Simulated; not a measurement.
Computed order of ionisation of uranium. At each step one electron was removed from each of the four highest sub-shells of the ion before, moves of one valence electron (up to charge 6) and mostly the configuration listed by NIST too were tried, and the lowest configuration was kept. All-electron calculation, non-relativistic Kohn-Sham, PBE, spin-polarised, spherical densities, point nucleus. Program: a radial shooting solver on a logarithmic mesh with Libxc functionals. Open shells are filled with parallel spins first.

species  lowest configuration found                     NIST configuration  margin to the next tried (eV)  IE (eV)  NIST IE (eV)       kind
U                      [Rn] 5f5 7s1  [Rn] 5f3 6d1 7s2 lies 7.228 eV higher                          1.295    4.151         6.194       exp.
U+                         [Rn] 5f5                 differs (not computed)                          2.486   12.782          11.6       exp.
U2+                        [Rn] 5f4                                   same                          6.074   25.567          19.8       exp.
U3+                        [Rn] 5f3                                   same                          9.996   39.830            37       exp.
U4+                        [Rn] 5f2                                   same                          8.644   55.291            46     theory
U5+                        [Rn] 5f1                                   same                          6.386   71.782            62  semi-emp.
U6+                            [Rn]                                   same                          3.849   90.267            89     theory
U7+                        [Hg] 6p5                                   same                         16.477   102.96           101     theory
U8+                        [Hg] 6p4                                   same                         16.923   115.78           116     theory
U9+                        [Hg] 6p3                                   same                         17.377   132.56           129     theory
U10+                       [Hg] 6p2                                   same                         14.100   146.26           158     theory
U11+                       [Hg] 6p1                                   same                         15.537   160.01           173     theory
U12+                           [Hg]                                   same                         17.219   192.95           210     theory
U13+             [Xe] 4f14 5d10 6s1                                   same                         98.959   209.44           227     theory

Reference values: NIST Atomic Spectra Database (exp. = measured, semi-emp. = semi-empirical, theory = theoretical value adopted there). Relativity is left out here, which matters for elements this heavy. Open shells are spherical and high-spin; term and fine-structure splittings are not resolved.

Timing: 15 timed runs behind this needed 0.16 to 0.24 s of wall time each (median 0.18 s), on one thread (processor not recorded).
